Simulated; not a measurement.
The numbers below are computed, except where a source is named.
All-electron atom: Ac+ in [Rn] 7s1 6d1 (not the ground configuration). Code: a radial shooting solver on a logarithmic mesh with Libxc functionals. Model: scalar-relativistic Kohn-Sham, r2SCAN, spin-polarised, spherical densities, finite nucleus; open shells are filled with parallel spins first (spin-orbit coupling, left out, can overturn this in heavy ions); meta-GGA in the generalised Kohn-Sham scheme; Fermi nuclear charge, rms radius 5.6697 fm.

X-ray form factor f0, the Fourier transform of the density (f0(0) = 88):

sin(theta)/lambda (1/angstrom),f0 (electrons)
0.05,86.555
0.1,83.012
0.15,78.699
0.2,74.341
0.25,70.181
0.3,66.312
0.4,59.499
0.5,53.668
0.6,48.552
0.8,40.171
1,33.848
1.25,27.738
1.5,22.937
2,16.777

Time and hardware: the run behind this took 0.31 s on one thread (processor not recorded).
